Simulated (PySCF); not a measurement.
Potential energy surface of H2N (cation, charge +1), singlet (an excited state: the ground state is a triplet): symmetric bend, bond length relaxed. Scanned: H-N-H angle. Other coordinates (N-H bond length) were minimised at B3LYP/def2-TZVP.

The free coordinates were minimised at B3LYP/def2-TZVP in PySCF; the energy column is PySCF with CCSD(T) on RHF/cc-pVTZ, 1 core orbital frozen, in kcal/mol.

```csv
a / °,N-H bond length / Å,E
180,1.036,20.7
172,1.037,20.3
164,1.038,19.0
156,1.040,16.7
148,1.042,13.6
140,1.044,9.9
132,1.046,6.3
124,1.049,3.1
116,1.052,0.9
108,1.056,0.0
100,1.060,0.8
92,1.066,3.4
84,1.073,8.2
76,1.083,15.1
68,1.097,24.4
60,1.115,35.9
```
